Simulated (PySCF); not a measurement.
Open-shell species derived from `O=c1ccoc(F)c1`. All by UKS B3LYP (pcH-1 on C F H O) in PySCF, non-relativistic with spin–orbit coupling as a perturbation, on GFN2-xTB geometries; isolated species, one conformer each; SCF stability not tested; anions may not bind their extra electron in the gas phase. Couplings are magnitudes for isotopes of over 50 % abundance, averaged over nuclei equivalent by connectivity (but not across a short bond from an atom whose three angles sum to over 350°); populations are Mulliken's. Couplings are sensitive to structure, and on GFN2-xTB geometries they can be far from those on DFT ones, by a factor of two or more for some ions and for spin on atoms past the first row.

| species | change | ⟨S²⟩ | g1 | g2 | g3 | largest spin population on | largest couplings |
| --- | --- | --- | --- | --- | --- | --- | --- |
| O=C1C=CO[C](F)C1 | H added to aryl C | 0.760 | 2.0022 | 2.0035 | 2.0061 | carbon bonded to C, F and O (0.72) | 1 × 19F 153 MHz, 2 × 1H 88 MHz, 1 × 1H 7 MHz, 1 × 1H 5 MHz |
| O=C1[CH]COC(F)=C1 | H added to aryl C | 0.759 | 2.0021 | 2.0039 | 2.0066 | carbon bonded to 2 C and H (0.84) | 2 × 1H 136 MHz, 1 × 1H 52 MHz, 1 × 1H 5 MHz |

Task: Predict the same entries for `[O-][C]1C=COC(F)=C1` [radical] (charge -1) (electron added).

Result: ⟨S²⟩: 0.764; g1: 2.0020; g2: 2.0049; g3: 2.0058; largest spin population on: carbon bonded to C, O and H (0.50); largest couplings: 1 × 1H 38 MHz, 1 × 19F 10 MHz, 1 × 1H 3 MHz. The Mulliken spin populations are largest on C4 (+0.50), C2 (+0.24), O1 (+0.23) and C6 (+0.12). Three atoms exceed +0.15. (Numbering: [O-:1][C:2]1[CH:3]=[CH:4][O:5][C:6]([F:7])=[CH:8]1 (hydrogens: H9 on C3; H10 on C4; H11 on C8).)

Task: How many first-order lines does each doublet give under fast tumbling, over what width, and where is its centre at 9.5 GHz?

Result: 
```json
{"species": "[O-][C]1C=COC(F)=C1 (charge -1 and doublet state)", "lines": "8", "width (mT)": "1.8", "centre (mT)": "338.66"}
{"species": "O=C1C=CO[C](F)C1", "lines": "24", "width (mT)": "12.2", "centre (mT)": "338.71"}
{"species": "O=C1[CH]COC(F)=C1", "lines": "12", "width (mT)": "11.8", "centre (mT)": "338.66"}
```

Splittings under 0.05 mT aren't counted.

Means can hide wide spreads in the frozen geometry: O=C1C=CO[C](F)C1, 2 × 1H from 21 to 155 MHz (mean 88). The drawing needn't show where the spin sits: the atom drawn as the radical centre holds a spin population of 0.24 in [O-][C]1C=COC(F)=C1 (charge -1 and doublet state).

Timing: 3 timed runs behind this (inputs of 11 to 12 atoms) took 38 to 78 s of wall time each, on one thread of various AMD EPYC, Arm Neoverse and Intel Xeon processors. The hosts were shared with other jobs, which can slow a run.
